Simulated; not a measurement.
BCl2Me (CH₃BCl₂). The state is a singlet with charge 0. Geometry PBE-D4/def2-SVP, basis def2-TZVP.

| run | HOMO (eV) | LUMO (eV) |
| --- | --- | --- |
| A | -8.66 | -1.47 |
| B | -11.22 | 0.82 |
| C | -8.95 | -1.28 |
| D | -10.33 | -0.11 |
| E | -8.55 | -1.67 |
| F | -7.52 | -2.24 |

B3LYP takes the VWN-RPA correlation. HSE06 is defined as in plane-wave codes, on full-range PBE exchange.

Task: The runs used B3LYP, CAM-B3LYP, HSE06, PBE, PBE0, ωB97M-V. Estimate which is which.

Result: A B3LYP (20 % exact exchange); B ωB97M-V (range-separated); C PBE0 (25 % exact exchange); D CAM-B3LYP (range-separated); E HSE06 (range-separated); F PBE (0 % exact exchange). Exact exchange lowers occupied and raises empty levels; among semilocal functionals meta-GGAs tend to open the gap a little, and such runs are hard to tell apart. The gap grows from 5.28 eV (PBE) to 12.04 eV (ωB97M-V).

Run times: 6 timed runs behind this (inputs of 7 atoms) took 0.9 to 4.3 s of wall time each (median 1.3 s), on 4 threads of Arm Neoverse V2. The hosts were shared, so the times are rough. The program was a development build.
